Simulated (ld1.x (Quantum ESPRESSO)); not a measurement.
iridium: PAW pseudisation with PBE, scalar-relativistic reference atom.

The input file (ld1.x (Quantum ESPRESSO) 7.5):

```
&input
   title='Ir', zed=77., rel=1, dft='PBE', iswitch=3,
   config='[Xe] 4f14 5d7 6s0 6p0',
   nld=3, rlderiv=2.40, eminld=-11.0, emaxld=5.0, deld=0.04
 /
 &inputp
   pseudotype=3, lpaw=.true., tm=.true., lloc=-1, rcloc=1.70,
   nlcc=.true., new_core_ps=.true.,
   which_augfun='BESSEL', rmatch_augfun=1.15,
   file_pseudopw='Ir.UPF', file_wfcaegen='ae.wfc', file_wfcncgen='nc.wfc', file_beta='beta', file_chi='chi', file_wfcusgen='us.wfc'
 /
6
5S  1  0   2.00   0.00  1.25  1.45  0.0
6S  2  0   0.00   0.00  1.25  1.45  0.0
5P  2  1   6.00   0.00  1.45  1.70  0.0
6P  3  1   0.00   0.00  1.45  1.70  0.0
5D  3  2   7.00   0.00  2.10  2.20  0.0
5D  3  2   0.00  -1.15  2.10  2.20  0.0
 &test
   configts(1)='5s2 5p6 5d7 6s0 6p0'
 /
```

Command:

```bash
ld1.x < Ir.in > Ir.out
```

Output (shortened: banner, matrices, multipoles, cross overlaps and the repeated all-electron block are left out):

```
Program LD1 v.7.5
     --------------------------- All-electron run ----------------------------

     Ir
     scalar relativistic calculation

     atomic number is 77.00
     dft =PBE   lsd =0 sic =0 latt =0  beta=0.20 tr2=1.0E-14
     Exchange-correlation= PBE
                           (   1   4   3   4   0   0   0)
     mesh =1277 r(mesh) = 100.10249 a.u. xmin = -7.00 dx = 0.01250
     1 Ry =  13.60569312 eV, c = 137.03599908

     n l     nl                  e(Ry)          e(Ha)          e(eV)
     1 0     1S 1( 2.00)     -5597.4033     -2798.7017    -76156.5517
     2 0     2S 1( 2.00)      -980.2285      -490.1143    -13336.6883
     2 1     2P 1( 6.00)      -851.6205      -425.8102    -11586.8866
     3 0     3S 1( 2.00)      -230.2637      -115.1319     -3132.8977
     3 1     3P 1( 6.00)      -192.6653       -96.3327     -2621.3450
     4 0     4S 1( 2.00)       -50.1455       -25.0728      -682.2646
     4 1     4P 1( 6.00)       -37.8169       -18.9085      -514.5257
     3 2     3D 1(10.00)      -151.3180       -75.6590     -2058.7862
     5 0     5S 1( 2.00)        -8.5015        -4.2508      -115.6694
     5 1     5P 1( 6.00)        -5.3230        -2.6615       -72.4235
     4 2     4D 1(10.00)       -22.6854       -11.3427      -308.6500
     4 3     4F 1(14.00)        -5.8690        -2.9345       -79.8520
     5 2     5D 1( 7.00)        -1.7940        -0.8970       -24.4088
     6 0     6S 1( 0.00)        -1.5789        -0.7895       -21.4825
     6 1     6P 1( 0.00)        -1.0335        -0.5168       -14.0618

     final scf error:  4.0E-15 reached in  27 iterations

     Etot =  -35653.098698 Ry,  -17826.549349 Ha, -485085.119763 eV

     Ekin =   39648.684105 Ry,   19824.342053 Ha,  539447.828668 eV
     Encl =  -88384.601665 Ry,  -44192.300832 Ha,-1202533.767052 eV
     Eh   =   13774.015129 Ry,    6887.007564 Ha,  187405.022915 eV
     Exc  =    -691.196267 Ry,    -345.598133 Ha,   -9404.204294 eV

     normalization and overlap integrals

     s(1S/1S) =  1.000000  <r> =   0.0174  <r2> =    0.0004  r(max) =   0.0108
     s(2S/2S) =  1.000000  <r> =   0.0736  <r2> =    0.0064  r(max) =   0.0620
     s(2P/2P) =  1.000000  <r> =   0.0662  <r2> =    0.0054  r(max) =   0.0514
     s(3S/3S) =  1.000000  <r> =   0.1904  <r2> =    0.0415  r(max) =   0.1749
     s(3P/3P) =  1.000000  <r> =   0.1913  <r2> =    0.0424  r(max) =   0.1749
     s(4S/4S) =  1.000000  <r> =   0.4233  <r2> =    0.2022  r(max) =   0.3990
     s(4P/4P) =  1.000000  <r> =   0.4505  <r2> =    0.2307  r(max) =   0.4195
     s(3D/3D) =  1.000000  <r> =   0.1733  <r2> =    0.0352  r(max) =   0.1414
     s(5S/5S) =  1.000000  <r> =   0.9782  <r2> =    1.0738  r(max) =   0.8880
     s(5P/5P) =  1.000000  <r> =   1.1331  <r2> =    1.4522  r(max) =   1.0062
     s(4D/4D) =  1.000000  <r> =   0.4784  <r2> =    0.2647  r(max) =   0.4247
     s(4F/4F) =  1.000000  <r> =   0.5352  <r2> =    0.3511  r(max) =   0.3940
     s(5D/5D) =  1.000000  <r> =   1.6232  <r2> =    3.0882  r(max) =   1.2920
     s(6S/6S) =  1.000000  <r> =   2.5590  <r2> =    7.3467  r(max) =   2.2675
     s(6P/6P) =  1.000000  <r> =   3.2407  <r2> =   11.7908  r(max) =   2.8397

     ------------------------ End of All-electron run ------------------------

     --------------------- Generating PAW atomic setup --------------------

      Generating local potential from pseudized AE potential:
      Matching radius rcloc =   1.7000

      Local pseudo, rcloc= 1.701 Estimated cut-off energy=     8.28 Ry

      Computing core charge for nlcc:

       r > 0.77 : true rho core
      Core charge pseudized with two Bessel functions
      Integrated core pseudo-charge :  31.09
      Wfc-us  5S rcutus= 1.464  Estimated cut-off energy=    25.43 Ry
      Wfc-us  6S rcutus= 1.464  Estimated cut-off energy=    50.28 Ry
      Wfc-us  5P rcutus= 1.701  Estimated cut-off energy=    29.42 Ry
      Wfc-us  6P rcutus= 1.701  Estimated cut-off energy=    53.88 Ry
      Wfc-us  5D rcutus= 2.184  Estimated cut-off energy=    24.73 Ry
      Wfc-us  5D rcutus= 2.184  Estimated cut-off energy=    30.51 Ry

     Required augmentation: BESSEL   radius:    1.150000
     Suggested rho cutoff for augmentation:  74.49 Ry

     Estimated PAW energy = -871.088217 Ryd

     ------------------- End of pseudopotential generation -------------------

     Computing logarithmic derivative in   2.39879
     Computing logarithmic derivative in   2.39879
     Computing the partial wave expansion
     R is outside the sphere for l=    0 j= 0.00
     R is outside the sphere for l=    0 j= 0.00
     R is outside the sphere for l=    1 j= 0.00
     R is outside the sphere for l=    1 j= 0.00
     R is outside the sphere for l=    2 j= 0.00
     R is outside the sphere for l=    2 j= 0.00

     ---------------------- Testing the pseudopotential ----------------------

     Ir
     scalar relativistic calculation

     atomic number is 77.00   valence charge is 17.00
     dft = SLA  PW   PBX  PBC   lsd =0 sic =0 latt =0  beta=0.20 tr2=1.0E-14
     mesh =1277 r(mesh) = 100.10249 xmin = -7.00 dx = 0.01250

     n l     nl             e AE (Ry)        e PS (Ry)    De AE-PS (Ry)
     1 0     5S   1( 2.00)       -8.50154       -8.50154       -0.00000
     2 1     5P   1( 6.00)       -5.32303       -5.32303        0.00000
     3 2     5D   1( 7.00)       -1.79401       -1.79401        0.00000
     2 0     6S   1( 0.00)       -1.57894       -1.57893       -0.00001
     3 1     6P   1( 0.00)       -1.03352       -1.03351       -0.00001

     eps = 5.8E-15  iter =  5

     Etot =  -35653.098698 Ry,  -17826.549349 Ha, -485085.119763 eV
     Etotps =  -871.088214 Ry,    -435.544107 Ha,  -11851.758923 eV

     Ekin =     365.195587 Ry,     182.597793 Ha,    4968.739084 eV
     Encl =    -697.979147 Ry,    -348.989573 Ha,   -9496.490074 eV
     Ehrt =     152.891613 Ry,      76.445806 Ha,    2080.196361 eV
     Ecxc =    -691.196267 Ry,    -345.598133 Ha,   -9404.204294 eV
     (Ecc =    -132.724560 Ry,     -66.362280 Ha,   -1805.809628 eV)

     ---------------------- End of pseudopotential test ----------------------
```

The ghost test of this file was not conclusive. Its overlap operator is not positive definite in a basis up to 400 Ry (lowest eigenvalue s -1.29, p -0.33), so the file is unfit for use: the generalised eigenproblem breaks down once the basis is large enough, and its test numbers describe a broken file.

Generation and configuration tests took about 2.6 s on one core of a shared server CPU.
